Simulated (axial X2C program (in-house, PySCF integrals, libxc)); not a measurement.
# HAt⁻: cheaper levels and CCSD(T), with spin–orbit coupling

Computed with an in-house relativistic program for diatomic molecules. Two-component (2c) means X2C with spin–orbit coupling and atomic mean-field two-electron Coulomb and Gaunt terms. Basis: At dyall-acv3z [13s15p11d6f1g], H dyall-av3z [7s3p2d] (cores contracted in-house); Gaussian nuclei, density fitting, unrestricted open shells. Masses: At 209.987 u, H 1.008 u.

State: Ω = 1/2 (⟨Sz⟩ = 0.48, ⟨Lz⟩ = 0.02 at HF); fragments At- + H.

```csv
level,Re (Å),ωe (cm⁻¹),De (eV)
PBE0,2.319,576.6,0.386
MP2,2.389,488.6,0.166
CCSD,2.320,624.5,0.321
r2SCAN,2.373,556.1,0.526
```

Correlated methods: 9 electrons correlated (number of frozen shells: At 5 s, 4 p, 3 d, 1 f; H none), 213 virtual spin orbitals or spinors in MP2, 90 natural virtuals in coupled cluster.

CCSD(T), same Hamiltonian and basis:

Re = 2.311 Å, ωe = 622.9 cm⁻¹, De = 0.34 eV; T1 = 0.022 (Lee–Taylor normalisation).

Problem. Give the differences from CCSD(T) in the columns below.

Solution. 

```tsv
level	ΔRe (Å)	Δωe (cm⁻¹)	ΔDe (eV)
PBE0	0.008	-46	0.05
MP2	0.078	-134	-0.17
CCSD	0.009	2	-0.02
r2SCAN	0.062	-67	0.19
```

The state is one determinant whose occupation by symmetry is held fixed; it was picked as the lowest of a PBE0 search that is not exhaustive. Dissociation energies refer to the lowest single-determinant-based atoms at the same level and basis. Density functionals use the spin component along the axis (collinear). CCSD and (T) use frozen natural virtuals with an MP2 correction for the truncation; (T) itself is uncorrected, so its De runs slightly low. The highest occupied level of some functionals is positive through self-interaction error; at Hartree–Fock it is bound. With the outer-core shells frozen, correlated bond lengths of heavy atoms tend to come out a few hundredths of an ångström too long. The levels of this run spread widely (ωe from 489 to 624 cm⁻¹), so these constants depend on the method.

Time and hardware: 4 timed runs behind this (inputs of 2 atoms) took 6.2 to 24 s of wall time each, on one thread of Arm Neoverse V1. The hosts were shared with other jobs.
